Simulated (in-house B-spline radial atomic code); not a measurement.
Ionising Am⁶⁺ with different functionals

Computed with an all-electron radial atomic-structure program (B-spline basis): scalar-relativistic (spin-free X2C) Hamiltonian, Fermi nucleus of rms radius 5.9048 fm, spin-polarised at highest spin, spherical fractional occupations for the functionals, the average over the highest-spin determinants for Hartree-Fock. The ionisation energy is the difference of two self-consistent energies, [Rn] 5f3 → [Xe] 4f14 5d10 5f3 6s2 6p5, without Breit or QED terms; ε is the level of the shell that loses the electron (its least bound occupied spin orbital). There is no spin-orbit coupling in this Hamiltonian.

Hybrids are left out here: with spherical fractional occupations of an open shell their exact exchange keeps a self-interaction that integer-occupation calculations don't have.

| method | rung | ΔSCF (eV) | -ε(6p) (eV) |
| --- | --- | --- | --- |
| Hartree-Fock | Hartree-Fock | 96.67 | 97.23 |
| LDA VWN5 | LDA | 98.06 | 91.19 |
| LDA PW92 | LDA | 98.05 | 91.18 |
| LDA exchange-only | LDA | 96.13 | 89.33 |
| PBE | GGA | 97.64 | 90.85 |
| PBEsol | GGA | 97.74 | 90.93 |
| BLYP | GGA | 97.47 | 90.64 |
| RPBE | GGA | 97.57 | 90.80 |
| PW91 | GGA | 97.75 | 90.94 |
| BP86 | GGA | 97.82 | 91.00 |
| AM05 | GGA | 97.78 | 90.96 |
| OLYP | GGA | 97.79 | 91.05 |
| TPSS | meta-GGA | 97.69 | 90.96 |
| SCAN | meta-GGA | 98.24 | 91.59 |
| r2SCAN | meta-GGA | ? | ? |
| revTPSS | meta-GGA | ? | ? |

Task: What does r2SCAN give?

Result: ΔSCF 98.08 eV, and -ε(6p) = 91.43 eV.

Task: What does revTPSS give?

Result: ΔSCF 97.76 eV, and -ε(6p) = 91.05 eV.

Task: How do they compare with the NIST value?

Result: NIST lists 95 eV ± 5 (tabulated theory, ground level to ground level). Errors run from +1.13 to +3.24 eV; all lie within about twice that uncertainty, so the table can't rank the methods. Hartree-Fock also lacks correlation.

Run times: 16 timed runs behind this needed 0.52 to 0.98 s of wall time each (median 0.59 s), on one thread (processor not recorded).
